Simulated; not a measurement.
Gas-phase electronic energies from the program, PBE0-D4/def2-TZVP geometries. CCSD(T)/CBS adds triple-zeta CCSD(T) − MP2 to the extrapolated MP2 energy (def2 sets, frozen cores). Functionals use def2-TZVPP. B3LYP here is the variant with VWN-RPA as its local correlation; programs differ in this. For Ga outer-core shells are correlated without core-valence functions, which leaves a few kJ/mol of doubt a bond. Scalar relativity is left out up to krypton. Each species was taken in one conformer, which may not be the lowest.

Reaction (redistribution): `[OH][Ga]([Cl])[O][SiH3]` + `C[O][Zn][NH2]` → `C[O][Ga]([OH])[Cl]` + `[NH2][Zn][O][SiH3]`

```tsv
level	ΔE (kJ/mol)	difference from CCSD(T)/CBS
PBE0-D4	-15.4	2.8
B3LYP-D4	-14.6	3.6
ωB97X-V	-16.5	1.7
ωB97M-V	-16.5	1.7
B2PLYP	-16.4	1.8
PBE	-14.3	3.9
r2SCAN	-15.5	2.7
PBE0	-15.9	2.3
B3LYP	-15.3	2.9
MP2/def2-TZVPP	-18.1	0.1
SCS-MP2/def2-TZVPP	-17.9	0.3
CCSD/def2-TZVPP	-17.7	0.5
CCSD(T)/def2-TZVPP	-17.7	0.5
SCS-MP2/def2-QZVPP	-18.3	-0.1
MP2/CBS(def2)	-18.6	-0.4
CCSD/CBS(def2)	-18.2	0.0
CCSD(T)/CBS	-18.2	0
```

Largest T1 diagnostic among the species: 0.016.

CCSD(T)/CBS has its own doubt, a few kJ/mol and more with outer-core shells, so smaller differences from it don't rank the levels.

Wall times of runs on species here (9 atoms): PBE0-D4/def2-TZVPP single point (4 runs), 0.9 to 6.5 s each on 2 to 4 threads; PBE0-D4/def2-TZVP vibrational analysis (2 runs), 45 s to 1.9 min each on 4 threads. They ran on various AMD EPYC and Arm Neoverse processors. The hosts were shared, and the program was a development build.
